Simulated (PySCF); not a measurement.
PySCF input (HF/def2-TZVPD):

```python
from pyscf import gto, scf, dft

mol = gto.M(
    atom='''
    Li    1.28259061    0.02236053   -0.00513137
    Cl   -0.03105679    1.77987029   -0.00668596
    Li   -1.28259061   -0.02236053    0.00513137
    Cl    0.03105679   -1.77987029    0.00668596
    ''',
    basis='def2-tzvpd',
    charge=0,
    spin=0,
    verbose=4,
)

mf = scf.RHF(mol).density_fit(auxbasis='def2-universal-jkfit')
mf.conv_tol = 1e-9
mf.max_cycle = 100
mf.max_memory = 1500
mf.kernel()
if not mf.converged:
    mf = mf.newton()
    mf.kernel(mf.make_rdm1())
mf.analyze()
```

Output:

```
PySCF version 2.14.0

[INPUT] verbose = 4
[INPUT] num. atoms = 4
[INPUT] num. electrons = 40
[INPUT] charge = 0
[INPUT] spin (= nelec alpha-beta = 2S) = 0
[INPUT] symmetry False subgroup None
[INPUT] Mole.unit = angstrom
[INPUT] Symbol           X                Y                Z      unit          X                Y                Z       unit  Magmom
[INPUT]  1 Li     1.282590610000   0.022360530000  -0.005131370000 AA    2.423744982839   0.042255277700  -0.009696883944 Bohr   0.0
[INPUT]  2 Cl    -0.031056790000   1.779870290000  -0.006685960000 AA   -0.058688827408   3.363467385350  -0.012634633280 Bohr   0.0
[INPUT]  3 Li    -1.282590610000  -0.022360530000   0.005131370000 AA   -2.423744982839  -0.042255277700   0.009696883944 Bohr   0.0
[INPUT]  4 Cl     0.031056790000  -1.779870290000   0.006685960000 AA    0.058688827408  -3.363467385350   0.012634633280 Bohr   0.0

nuclear repulsion = 94.0099817505239
number of shells = 50
number of NR pGTOs = 190
number of NR cGTOs = 126
basis = def2-tzvpd
ecp = {}

******** <class 'pyscf.df.df_jk.DFRHF'> ********
method = DFRHF
initial guess = minao
damping factor = 0
level_shift factor = 0
DIIS = <class 'pyscf.scf.diis.CDIIS'>
diis_start_cycle = 1
diis_space = 8
diis_damp = 0
SCF conv_tol = 1e-09
SCF conv_tol_grad = None
SCF max_cycles = 100
direct_scf = False
Set gradient conv threshold to 3.16228e-05
Initial guess from minao.
******** <class 'pyscf.df.df.DF'> ********
auxbasis = def2-universal-jkfit
init E= -933.959488915132
  HOMO = -0.477910800600571  LUMO = -0.0571018858041121  gap/eV = 11.45079
cycle= 1 E= -934.13013688259  delta_E= -0.171  |g|= 0.298  |ddm|= 1.18
  HOMO = -0.376418017933845  LUMO = 0.0145311108651924  gap/eV = 10.63827
cycle= 2 E= -934.157903579965  delta_E= -0.0278  |g|= 0.125  |ddm|= 0.507
  HOMO = -0.413546480592331  LUMO = 0.0151541129779073  gap/eV = 11.66554
cycle= 3 E= -934.160701392704  delta_E= -0.0028  |g|= 0.0148  |ddm|= 0.109
  HOMO = -0.415051394500633  LUMO = 0.0153801648585679  gap/eV = 11.71264
cycle= 4 E= -934.160824243814  delta_E= -0.000123  |g|= 0.00393  |ddm|= 0.0283
  HOMO = -0.414407535973831  LUMO = 0.0154771263092888  gap/eV = 11.69776
cycle= 5 E= -934.160838341063  delta_E= -1.41e-05  |g|= 0.000846  |ddm|= 0.0111
  HOMO = -0.414367429605819  LUMO = 0.0154444264930365  gap/eV = 11.69578
cycle= 6 E= -934.160838943237  delta_E= -6.02e-07  |g|= 0.000255  |ddm|= 0.0022
  HOMO = -0.414349667827971  LUMO = 0.0154494030589197  gap/eV = 11.69543
cycle= 7 E= -934.160838969641  delta_E= -2.64e-08  |g|= 5.27e-05  |ddm|= 0.000282
  HOMO = -0.414353696784489  LUMO = 0.0154478487245378  gap/eV = 11.69550
cycle= 8 E= -934.160838971917  delta_E= -2.28e-09  |g|= 7.92e-06  |ddm|= 0.000137
  HOMO = -0.414354348945392  LUMO = 0.0154478781147338  gap/eV = 11.69551
cycle= 9 E= -934.16083897198  delta_E= -6.32e-11  |g|= 1.75e-06  |ddm|= 2.58e-05
  HOMO = -0.414354316366301  LUMO = 0.015447915025009  gap/eV = 11.69551
Extra cycle  E= -934.16083897198  delta_E= -4.55e-13  |g|= 7.72e-07  |ddm|= 2.53e-06
converged SCF energy = -934.16083897198
**** SCF Summaries ****
Total Energy =                        -934.160838971980297
Nuclear Repulsion Energy =              94.009981750523906
One-electron Energy =                -1480.599738738728774
Two-electron Energy =                  452.428918016224486
Two-electron Coulomb Energy =          511.380650485634021
DFT Exchange-Correlation Energy =      -58.951732469409535
HOMO-LUMO gap [eV] =                    11.695514430646289
**** MO energy ****
MO #1   energy= -104.767782316974  occ= 2
MO #2   energy= -104.767781871227  occ= 2
MO #3   energy= -10.4972693768282  occ= 2
MO #4   energy= -10.4972667544199  occ= 2
MO #5   energy= -7.96371932365273  occ= 2
MO #6   energy= -7.96371929573898  occ= 2
MO #7   energy= -7.96365416535051  occ= 2
MO #8   energy= -7.96365351332107  occ= 2
MO #9   energy= -7.96351411974791  occ= 2
MO #10  energy= -7.96351393326286  occ= 2
MO #11  energy= -2.45322557997826  occ= 2
MO #12  energy= -2.45243028666472  occ= 2
MO #13  energy= -1.02179484246946  occ= 2
MO #14  energy= -1.0161277076185   occ= 2
MO #15  energy= -0.468848523757401 occ= 2
MO #16  energy= -0.441455890763367 occ= 2
MO #17  energy= -0.437611841092707 occ= 2
MO #18  energy= -0.428890167709182 occ= 2
MO #19  energy= -0.424336715718226 occ= 2
MO #20  energy= -0.414354316366301 occ= 2
MO #21  energy= 0.015447915025009  occ= 0
MO #22  energy= 0.0201971802415553 occ= 0
MO #23  energy= 0.0399279593333888 occ= 0
MO #24  energy= 0.052998783941439  occ= 0
MO #25  energy= 0.0537889797159228 occ= 0
MO #26  energy= 0.0539857771163345 occ= 0
MO #27  energy= 0.0677948502409511 occ= 0
MO #28  energy= 0.0854961756289514 occ= 0
MO #29  energy= 0.0948634936659906 occ= 0
MO #30  energy= 0.127025312362697  occ= 0
MO #31  energy= 0.131678872821704  occ= 0
MO #32  energy= 0.142872064486664  occ= 0
MO #33  energy= 0.143176007865254  occ= 0
MO #34  energy= 0.148741323277423  occ= 0
MO #35  energy= 0.156337052331496  occ= 0
MO #36  energy= 0.156754662627035  occ= 0
MO #37  energy= 0.165993305214085  occ= 0
MO #38  energy= 0.189508875982709  occ= 0
MO #39  energy= 0.192792078441803  occ= 0
MO #40  energy= 0.245382724576704  occ= 0
MO #41  energy= 0.259090325758408  occ= 0
MO #42  energy= 0.28795066780567   occ= 0
MO #43  energy= 0.29939632854078   occ= 0
MO #44  energy= 0.30057602912405   occ= 0
MO #45  energy= 0.307350034535209  occ= 0
MO #46  energy= 0.317892638417567  occ= 0
MO #47  energy= 0.329059678332625  occ= 0
MO #48  energy= 0.369242429001975  occ= 0
MO #49  energy= 0.373063821349736  occ= 0
MO #50  energy= 0.381417639326655  occ= 0
MO #51  energy= 0.384588551937281  occ= 0
MO #52  energy= 0.388920670058266  occ= 0
MO #53  energy= 0.412237998680911  occ= 0
MO #54  energy= 0.44496520227198   occ= 0
MO #55  energy= 0.640527208275997  occ= 0
MO #56  energy= 0.650582976205473  occ= 0
MO #57  energy= 0.651576667700007  occ= 0
MO #58  energy= 0.666733581804014  occ= 0
MO #59  energy= 0.688471990305754  occ= 0
MO #60  energy= 0.69608740659606   occ= 0
MO #61  energy= 0.707087194192563  occ= 0
MO #62  energy= 0.777672997179057  occ= 0
MO #63  energy= 0.808217233312412  occ= 0
MO #64  energy= 0.837097228875489  occ= 0
MO #65  energy= 0.853920480815703  occ= 0
MO #66  energy= 0.854669236380854  occ= 0
MO #67  energy= 0.860785400181759  occ= 0
MO #68  energy= 0.867913869249767  occ= 0
MO #69  energy= 0.875825578381024  occ= 0
MO #70  energy= 0.879937070369994  occ= 0
MO #71  energy= 0.884773606536079  occ= 0
MO #72  energy= 0.910071882600352  occ= 0
MO #73  energy= 0.976662182846088  occ= 0
MO #74  energy= 1.03891768401745   occ= 0
MO #75  energy= 1.04663456966461   occ= 0
MO #76  energy= 1.07906792928392   occ= 0
MO #77  energy= 1.25838237337292   occ= 0
MO #78  energy= 1.28010020948036   occ= 0
MO #79  energy= 1.66842284597457   occ= 0
MO #80  energy= 1.7967863096175    occ= 0
MO #81  energy= 2.29747560649664   occ= 0
MO #82  energy= 2.30536143687054   occ= 0
MO #83  energy= 2.31558455187069   occ= 0
MO #84  energy= 2.3217469549234    occ= 0
MO #85  energy= 2.33212142100919   occ= 0
MO #86  energy= 2.34075468273838   occ= 0
MO #87  energy= 2.34334267181019   occ= 0
MO #88  energy= 2.39437784304487   occ= 0
MO #89  energy= 2.40263772381104   occ= 0
MO #90  energy= 2.40285989367757   occ= 0
MO #91  energy= 2.4425681409907    occ= 0
MO #92  energy= 2.44407297763024   occ= 0
MO #93  energy= 2.44790319514749   occ= 0
MO #94  energy= 2.44887707520967   occ= 0
MO #95  energy= 2.44905308184017   occ= 0
MO #96  energy= 2.4542187054904    occ= 0
MO #97  energy= 2.45749401880599   occ= 0
MO #98  energy= 2.46152618284043   occ= 0
MO #99  energy= 2.46360741724512   occ= 0
MO #100 energy= 2.46706711376154   occ= 0
MO #101 energy= 2.53519442405028   occ= 0
MO #102 energy= 2.57699017149367   occ= 0
MO #103 energy= 2.60235250509565   occ= 0
MO #104 energy= 2.64442155699103   occ= 0
MO #105 energy= 2.67469480273694   occ= 0
MO #106 energy= 2.70447631944878   occ= 0
MO #107 energy= 2.77418445521026   occ= 0
MO #108 energy= 2.78324390616742   occ= 0
MO #109 energy= 2.84672224563958   occ= 0
MO #110 energy= 2.87413686232377   occ= 0
MO #111 energy= 6.36394838904905   occ= 0
MO #112 energy= 6.38132771606367   occ= 0
MO #113 energy= 6.47638342431884   occ= 0
MO #114 energy= 6.54110623936354   occ= 0
MO #115 energy= 6.5698078475681    occ= 0
MO #116 energy= 6.57706396827877   occ= 0
MO #117 energy= 11.58353997312     occ= 0
MO #118 energy= 11.6079337682829   occ= 0
MO #119 energy= 11.6624325148172   occ= 0
MO #120 energy= 11.6726002369256   occ= 0
MO #121 energy= 11.7121984437173   occ= 0
MO #122 energy= 11.7239099130782   occ= 0
MO #123 energy= 15.0884790470015   occ= 0
MO #124 energy= 15.1725064372751   occ= 0
MO #125 energy= 25.63767243525     occ= 0
MO #126 energy= 25.7270094015096   occ= 0
 ** Mulliken pop on meta-lowdin orthogonal AOs  **
 ** Mulliken pop  **
pop of  0 Li 1s           1.99971
pop of  0 Li 2s           0.16514
pop of  0 Li 3s           0.00015
pop of  0 Li 4s           0.00062
pop of  0 Li 5s           0.00001
pop of  0 Li 2px          0.00214
pop of  0 Li 2py          0.00400
pop of  0 Li 2pz          0.00280
pop of  0 Li 3px          0.00319
pop of  0 Li 3py          0.00612
pop of  0 Li 3pz          0.00101
pop of  0 Li 4px          0.00020
pop of  0 Li 4py          0.00009
pop of  0 Li 4pz          0.00015
pop of  0 Li 5px          0.00110
pop of  0 Li 5py          0.00274
pop of  0 Li 5pz          0.00004
pop of  1 Cl 1s           2.00000
pop of  1 Cl 2s           1.99995
pop of  1 Cl 3s           1.90856
pop of  1 Cl 4s           0.00284
pop of  1 Cl 5s           0.00039
pop of  1 Cl 6s           0.00028
pop of  1 Cl 2px          1.99999
pop of  1 Cl 2py          1.99999
pop of  1 Cl 2pz          1.99999
pop of  1 Cl 3px          1.93326
pop of  1 Cl 3py          1.94564
pop of  1 Cl 3pz          1.98503
pop of  1 Cl 4px          0.00433
pop of  1 Cl 4py          0.00233
pop of  1 Cl 4pz          0.00561
pop of  1 Cl 5px          0.00089
pop of  1 Cl 5py          0.00182
pop of  1 Cl 5pz          0.00014
pop of  1 Cl 6px          0.00052
pop of  1 Cl 6py          0.00056
pop of  1 Cl 6pz          0.00018
pop of  1 Cl 7px          0.00027
pop of  1 Cl 7py          0.00026
pop of  1 Cl 7pz          0.00011
pop of  1 Cl 3dxy         0.00524
pop of  1 Cl 3dyz         0.00275
pop of  1 Cl 3dz^2        0.00182
pop of  1 Cl 3dxz         0.00000
pop of  1 Cl 3dx2-y2      0.00252
pop of  1 Cl 4dxy         0.00104
pop of  1 Cl 4dyz         0.00145
pop of  1 Cl 4dz^2        0.00024
pop of  1 Cl 4dxz         0.00000
pop of  1 Cl 4dx2-y2      0.00109
pop of  1 Cl 5dxy         0.00000
pop of  1 Cl 5dyz         0.00069
pop of  1 Cl 5dz^2        0.00009
pop of  1 Cl 5dxz         0.00000
pop of  1 Cl 5dx2-y2      0.00072
pop of  1 Cl 4f-3         0.00003
pop of  1 Cl 4f-2         0.00000
pop of  1 Cl 4f-1         0.00006
pop of  1 Cl 4f+0         0.00004
pop of  1 Cl 4f+1         0.00003
pop of  1 Cl 4f+2         0.00000
pop of  1 Cl 4f+3         0.00002
pop of  2 Li 1s           1.99971
pop of  2 Li 2s           0.16514
pop of  2 Li 3s           0.00015
pop of  2 Li 4s           0.00062
pop of  2 Li 5s           0.00001
pop of  2 Li 2px          0.00214
pop of  2 Li 2py          0.00400
pop of  2 Li 2pz          0.00280
pop of  2 Li 3px          0.00319
pop of  2 Li 3py          0.00612
pop of  2 Li 3pz          0.00101
pop of  2 Li 4px          0.00020
pop of  2 Li 4py          0.00009
pop of  2 Li 4pz          0.00015
pop of  2 Li 5px          0.00110
pop of  2 Li 5py          0.00274
pop of  2 Li 5pz          0.00004
pop of  3 Cl 1s           2.00000
pop of  3 Cl 2s           1.99995
pop of  3 Cl 3s           1.90856
pop of  3 Cl 4s           0.00284
pop of  3 Cl 5s           0.00039
pop of  3 Cl 6s           0.00028
pop of  3 Cl 2px          1.99999
pop of  3 Cl 2py          1.99999
pop of  3 Cl 2pz          1.99999
pop of  3 Cl 3px          1.93326
pop of  3 Cl 3py          1.94564
pop of  3 Cl 3pz          1.98503
pop of  3 Cl 4px          0.00433
pop of  3 Cl 4py          0.00233
pop of  3 Cl 4pz          0.00561
pop of  3 Cl 5px          0.00089
pop of  3 Cl 5py          0.00182
pop of  3 Cl 5pz          0.00014
pop of  3 Cl 6px          0.00052
pop of  3 Cl 6py          0.00056
pop of  3 Cl 6pz          0.00018
pop of  3 Cl 7px          0.00027
pop of  3 Cl 7py          0.00026
pop of  3 Cl 7pz          0.00011
pop of  3 Cl 3dxy         0.00524
pop of  3 Cl 3dyz         0.00275
pop of  3 Cl 3dz^2        0.00182
pop of  3 Cl 3dxz         0.00000
pop of  3 Cl 3dx2-y2      0.00252
pop of  3 Cl 4dxy         0.00104
pop of  3 Cl 4dyz         0.00145
pop of  3 Cl 4dz^2        0.00024
pop of  3 Cl 4dxz         0.00000
pop of  3 Cl 4dx2-y2      0.00109
pop of  3 Cl 5dxy         0.00000
pop of  3 Cl 5dyz         0.00069
pop of  3 Cl 5dz^2        0.00009
pop of  3 Cl 5dxz         0.00000
pop of  3 Cl 5dx2-y2      0.00072
pop of  3 Cl 4f-3         0.00003
pop of  3 Cl 4f-2         0.00000
pop of  3 Cl 4f-1         0.00006
pop of  3 Cl 4f+0         0.00004
pop of  3 Cl 4f+1         0.00003
pop of  3 Cl 4f+2         0.00000
pop of  3 Cl 4f+3         0.00002
 ** Mulliken atomic charges  **
charge of    0Li =      0.81080
charge of    1Cl =     -0.81080
charge of    2Li =      0.81080
charge of    3Cl =     -0.81080
Dipole moment(X, Y, Z, Debye):  0.00000, -0.00000,  0.00000
```
